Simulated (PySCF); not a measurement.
## Substituent effects on chemical shifts

Parent skeleton `[N:1]#[C:2][CH:3]=[CH:4][C:5]#[N:6]`; one hydrogen on atom 3 is replaced by X. Hydrogens on one atom are averaged.

Calculated, not measured (PySCF): geometry: GFN2-xTB, σ from GIAO-PBE0/pcSseg-1. Single conformer, non-relativistic Hamiltonian, in vacuum, rapidly exchanging positions averaged.

Referencing at the same level of theory: ¹⁵N vs NH3; ¹³C, ¹H against TMS.

Parent (X = H): N1 342.6, C2 120.8, C3 127.7, C4 127.7, C5 120.8, N6 342.6, H(C4) 6.23 ppm. Effects are Δδ = δ(X) − δ(H), positive for deshielding.

(1) Give Δδ (ppm) for X = tBu, propynyl, CH3.

(2) Which position responds most, and to which substituents?

## Answers

(1) 
```csv
X,SMILES,N1,C2,C3,C4,C5,N6,H(C4)
tBu,CC(C)(C)/C(C#N)=C\C#N,-10.1,+3.3,+26.7,-12.1,+0.3,+6.1,-0.19
propynyl,CC#C/C(C#N)=C/C#N,-8.6,-2.2,-5.8,-3.7,-0.8,+8.1,-0.22
CH3,C/C(C#N)=C/C#N,-2.9,+0.1,+12.2,-8.2,-1.2,-4.2,-0.38
```

(2) C3: from -5.8 ppm with propynyl to +26.7 ppm with tBu.

Experimental scales use liquid or dissolved standards, which lie at an offset from isolated NH3 (liquid NH3: subtract about 20 ppm). Unscaled 15N shifts of sp2 nitrogen come out 20 to 40 ppm too high even then.

Run times: 4 timed runs behind this (PBE0/pcSseg-1 NMR shielding; inputs of 8 to 20 atoms) took 5.8 to 39 s of wall time each, on one thread of Arm Neoverse V2 (where recorded). Some hosts were shared with other jobs.
